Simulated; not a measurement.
Reactions of C$_{2}$H$_{4}$ClF, SMILES `CC(F)Cl`.

Program: an electronic-structure code. Geometries: PBE0-D4/def2-TZVP. ΔE: electronic, gas phase. CCSD(T)/CBS is the MP2 limit (def2-TZVPP, def2-QZVPP) plus CCSD(T) − MP2 in def2-TZVPP, frozen cores. This one scheme is used for every species, atoms too. No spin–orbit coupling; open shells (•) take unrestricted orbitals. Spin–orbit coupling would lower the free atoms: a little for C, Cl, F. For Br outer-core shells are correlated without core-valence functions, so the limit isn't a true one: a few kJ/mol of doubt a bond, and 10 to 20 or more in all where bonds break to atoms. Scalar relativity is left out up to krypton. Each species was taken in one conformer, which may not be the lowest.

Order these by ΔE at CCSD(T)/CBS, lowest first. (An estimate is asked.)
A. `CC(F)Cl` → 2 C• + Cl• + F• + 4 H•
B. `CC(F)Cl` + NH₃ → `CC(N)F` + HCl
C. `CC(F)Cl` + `FC(F)Br` → `FC(Cl)C(F)(F)Br` + CH₄
D. `CC(F)Cl` + `O[SiH](O)Br` → `CO[SiH](O)Br` + `FCCl`
E. `CC(F)Cl` → `CCl` + `[CH]F`
F. `CC(F)Cl` + `OC(F)F` → `CC(F)OC(F)F` + HCl
G. `CC(F)Cl` + `C#CN` → `C#CNC` + `FCCl`

B (-20.7 kJ/mol), F (-3.8 kJ/mol), C (+11.9 kJ/mol), G (+54.0 kJ/mol), D (+79.3 kJ/mol), E (+393.1 kJ/mol), A (+2939.0 kJ/mol).

Largest T1 diagnostic: 0.018, for `[CH]F`.

Wall-clock times of runs on species here: PBE0-D4/def2-TZVP vibrational analysis (14 runs), 1.5 s to 2.4 min each. They ran on 2 to 4 threads of various AMD EPYC and Arm Neoverse processors (where recorded), plus one NVIDIA H100 GPU for one of the runs. Some shared hosts and GPUs; development build.
